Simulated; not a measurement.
All-electron atom: the osmium ion Os2+ in [Kr] 4d10 4f14 5s2 5p5 5d6 5f1 (not the ground configuration). Calculated with a radial shooting solver on a logarithmic mesh with Libxc functionals: Dirac Kohn-Sham, PBE, spin-unpolarised, spherical densities, point nucleus; open shells fill j = l - 1/2 first.

Normalised radial functions P(r) = r R(r) (large component), r in bohr:

r          4f5/2    5p3/2    5d5/2
0.001487  0.0000   0.0025   0.0000
0.002048  0.0000   0.0046   0.0000
0.002843  0.0000   0.0083   0.0001
0.003916  0.0000   0.0148   0.0002
0.005393  0.0000   0.0258   0.0005
0.007486  0.0000   0.0447   0.0012
0.01031   0.0001   0.0739   0.0030
0.01431   0.0004   0.1182   0.0071
0.01971   0.0013   0.1751   0.0159
0.02714   0.0040   0.2355   0.0341
0.03768   0.0118   0.2718   0.0695
0.05189   0.0326   0.2327   0.1266
0.07203   0.0857   0.0674   0.2041
0.09919   0.1999  -0.1916   0.2661
0.1366    0.4140  -0.3787   0.2455
0.1896    0.7492  -0.2402   0.0677
0.2611    1.1159   0.2281  -0.2193
0.3596    1.3540   0.5672  -0.4066
0.4992    1.3056   0.2564  -0.2555
0.6875    0.9960  -0.5140   0.2010
0.9543    0.5871  -1.0481   0.6818
1.314     0.2653  -0.9404   0.8713
1.81      0.0855  -0.4973   0.7309
2.512     0.0170  -0.1482   0.4198
3.46      0.0019  -0.0235   0.1616
4.765     0.0001  -0.0016   0.0370
6.615     0.0000  0.0000   0.0039
9.109     0.0000  0.0000   0.0002
12.65     0.0000  0.0000   0.0000
17.41     0.0000  0.0000   0.0000

4f5/2: eigenvalue -80.714 eV, 0 radial nodes, <r> = 0.551 bohr, 90 % of the charge inside 0.898 bohr. 5p3/2: eigenvalue -73.398 eV, 3 radial nodes at r = 0.0788, 0.227, 0.560 bohr, <r> = 1.18 bohr, 90 % of the charge inside 1.72 bohr. 5d5/2: eigenvalue -29.586 eV, 2 radial nodes at r = 0.206, 0.606 bohr, <r> = 1.62 bohr, 90 % of the charge inside 2.45 bohr.

Timing: the run behind this took 0.28 s (wall time) on one thread (processor not recorded).
